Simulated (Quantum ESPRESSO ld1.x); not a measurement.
No2+, 100 electrons, occupied as [Xe] 4f14 5d10 5f14 6s1 6p6 6d1 (not the ground configuration). Calculated with ld1.x of Quantum ESPRESSO 7.5: Dirac Kohn-Sham, OLYP, spin-unpolarised, spherical densities, point nucleus; open shells fill j = l - 1/2 first.

Radial electron density D(r) = 4 pi r^2 rho(r):

| r (bohr) | D(r) (e/bohr) |
|---|---|
| 0.0005774 | 22.24 |
| 0.000683 | 27.22 |
| 0.0008015 | 32.88 |
| 0.0009406 | 39.55 |
| 0.001104 | 47.32 |
| 0.001306 | 56.78 |
| 0.001532 | 67.07 |
| 0.001798 | 78.59 |
| 0.002127 | 91.86 |
| 0.002496 | 105.4 |
| 0.002929 | 119.3 |
| 0.003438 | 133.1 |
| 0.004066 | 146.5 |
| 0.004772 | 157.3 |
| 0.0056 | 165.2 |
| 0.006625 | 169.4 |
| 0.007774 | 169.0 |
| 0.009123 | 164.7 |
| 0.01071 | 157.7 |
| 0.01266 | 150.1 |
| 0.01486 | 145.8 |
| 0.01744 | 147.5 |
| 0.02063 | 157.4 |
| 0.02421 | 173.1 |
| 0.02841 | 190.0 |
| 0.03334 | 201.1 |
| 0.03944 | 200.4 |
| 0.04628 | 188.0 |
| 0.05431 | 172.3 |
| 0.06425 | 165.5 |
| 0.0754 | 175.2 |
| 0.08848 | 193.3 |
| 0.1038 | 201.5 |
| 0.1228 | 185.2 |
| 0.1441 | 154.6 |
| 0.1691 | 134.1 |
| 0.2001 | 138.4 |
| 0.2348 | 151.2 |
| 0.2756 | 145.1 |
| 0.3234 | 113.8 |
| 0.3825 | 76.34 |
| 0.4489 | 57.94 |
| 0.5268 | 55.46 |
| 0.6231 | 54.41 |
| 0.7313 | 46.88 |
| 0.8582 | 35.87 |
| 1.007 | 26.15 |
| 1.191 | 18.68 |
| 1.398 | 13.20 |
| 1.641 | 8.598 |
| 1.941 | 4.819 |
| 2.277 | 2.427 |
| 2.673 | 1.098 |
| 3.136 | 0.4694 |
| 3.71 | 0.1880 |
| 4.354 | 0.07527 |
| 5.109 | 0.02650 |
| 6.044 | 0.006867 |
| 7.092 | 0.001361 |
| 8.323 | 0.0001820 |

D(r) has 5 maxima, at r = 0.00706, 0.0358, 0.102, 0.246, 0.562 bohr, and minima at 0.0155, 0.0632, 0.177, 0.506 bohr, inside which lie 2.14, 10.74, 30.25, 63.80 electrons.

The run behind this took 2 s on one thread (processor not recorded).
